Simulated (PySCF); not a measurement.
Ti(F)3(OH) (F3HOTi), SMILES [OH][Ti]([F])([F])[F], multiplicity 1. Heavy atoms are numbered as in [Ti:1]([F:2])([F:3])([F:4])[OH:5]. Hydrogens are named by the atom that carries them.

Coordinates come from a PBE0-D3(BJ)/def2-SVP optimisation. A frequency run showed that this geometry is not a minimum. The multiplicity is an assumed one; no other spin state was optimised. The structure was generated by enumeration; whether it is a known compound was not checked. Other conformers were not sampled.

These are PBE/def2-TZVP in PySCF values and carry that method's errors.

ESP charges are fitted to the potential on shells at 1.4 to 2.0 van der Waals radii. Atomic charges (e), one atom of each kind:

```tsv
atom	Mulliken	meta-Löwdin	IAO	ESP fit	Löwdin
Ti1	1.47	1.47	(withheld)	1.30	0.38
F2	-0.39	-0.40	(withheld)	-0.34	-0.13
O5 (OH)	-0.66	-0.64	(withheld)	-0.79	-0.18
H on O5	0.34	0.37	(withheld)	0.50	0.18
```

Task: What belongs in the gaps? (The exact figures need the calculation; the answer reports its results.)

Result: 
- Ti1, IAO: 1.50
- F2, IAO: -0.41
- O5 (OH), IAO: -0.66
- H on O5, IAO: 0.39
